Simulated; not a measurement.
Consider the cleavage of the Si–B bond: `B[SiH](F)CC` + HBr → `CC[SiH](F)Br` + BH₃.

Program: an electronic-structure code. Geometries: PBE0-D4/def2-TZVP. ΔE: electronic, gas phase. CBS: MP2 limit from def2 TZ/QZ plus the TZ coupled-cluster correction, frozen cores. This one scheme is used for every species. DFT in def2-TZVPP. B3LYP here is the variant with VWN-RPA as its local correlation; programs differ in this. For Br outer-core shells are correlated without core-valence functions, which leaves a few kJ/mol of doubt a bond. Scalar relativity is left out up to krypton. Each species was taken in one conformer, which may not be the lowest.

```json
{"level": "r2SCAN-D4", "ΔE (kcal/mol)": "-30.2", "difference from CCSD(T)/CBS": "0.9"}
{"level": "PBE0-D4", "ΔE (kcal/mol)": "-29.2", "difference from CCSD(T)/CBS": "1.9"}
{"level": "B3LYP-D4", "ΔE (kcal/mol)": "-30.0", "difference from CCSD(T)/CBS": "1.1"}
{"level": "ωB97X-V", "ΔE (kcal/mol)": "-30.2", "difference from CCSD(T)/CBS": "0.9"}
{"level": "ωB97M-V", "ΔE (kcal/mol)": "-31.5", "difference from CCSD(T)/CBS": "-0.4"}
{"level": "B2PLYP", "ΔE (kcal/mol)": "-30.9", "difference from CCSD(T)/CBS": "0.2"}
{"level": "r2SCAN", "ΔE (kcal/mol)": "-30.2", "difference from CCSD(T)/CBS": "0.9"}
{"level": "PBE0", "ΔE (kcal/mol)": "-28.9", "difference from CCSD(T)/CBS": "2.2"}
{"level": "B3LYP", "ΔE (kcal/mol)": "-29.4", "difference from CCSD(T)/CBS": "1.7"}
{"level": "SCS-MP2/def2-TZVPP", "ΔE (kcal/mol)": "-32.3", "difference from CCSD(T)/CBS": "-1.2"}
{"level": "CCSD/def2-TZVPP", "ΔE (kcal/mol)": "-30.0", "difference from CCSD(T)/CBS": "1.1"}
{"level": "CCSD(T)/def2-TZVPP", "ΔE (kcal/mol)": "-30.0", "difference from CCSD(T)/CBS": "1.1"}
{"level": "HF/def2-QZVPP", "ΔE (kcal/mol)": "-33.4", "difference from CCSD(T)/CBS": "-2.3"}
{"level": "HF/CBS(def2)", "ΔE (kcal/mol)": "-33.4", "difference from CCSD(T)/CBS": "-2.3"}
{"level": "MP2/CBS(def2)", "ΔE (kcal/mol)": "-34.3", "difference from CCSD(T)/CBS": "-3.2"}
{"level": "CCSD/CBS(def2)", "ΔE (kcal/mol)": "-31.2", "difference from CCSD(T)/CBS": "-0.1"}
{"level": "CCSD(T)/CBS", "ΔE (kcal/mol)": "-31.1", "difference from CCSD(T)/CBS": "0"}
```

Largest T1 diagnostic among the species: 0.011.

From PBE to PBE0 (25 % exact exchange), in def2-TZVPP and without D4, ΔE moves by −1.7 kcal/mol.

CCSD(T)/CBS has its own doubt, a few kJ/mol and more with outer-core shells, so smaller differences from it don't rank the levels.

Wall-clock times of runs on species here (2 to 13 atoms): B97M-V/def2-TZVPP single point (2 runs), 1.1 to 1.4 s each on 2 threads; B3LYP-D4/def2-TZVPP single point (4 runs), 0.55 to 11 s each on 2 to 4 threads; PBE0-D4/def2-TZVP vibrational analysis (2 runs), 3.5 s each on 2 threads; CCSD(T)/def2-QZVPP single point (2 runs), 4.6 to 6.5 s each on 2 threads; wB97M-V/def2-TZVPP single point (4 runs), 1.5 to 22 s each on 2 to 4 threads; MP2/def2-QZVPP single point (2 runs), 12 to 23 s each on 2 to 4 threads, plus one NVIDIA H100 GPU for one of the runs. They ran on AMD EPYC 7R13 or Arm Neoverse V2 (where recorded). Some hosts and some GPUs were shared, and the program was a development build.
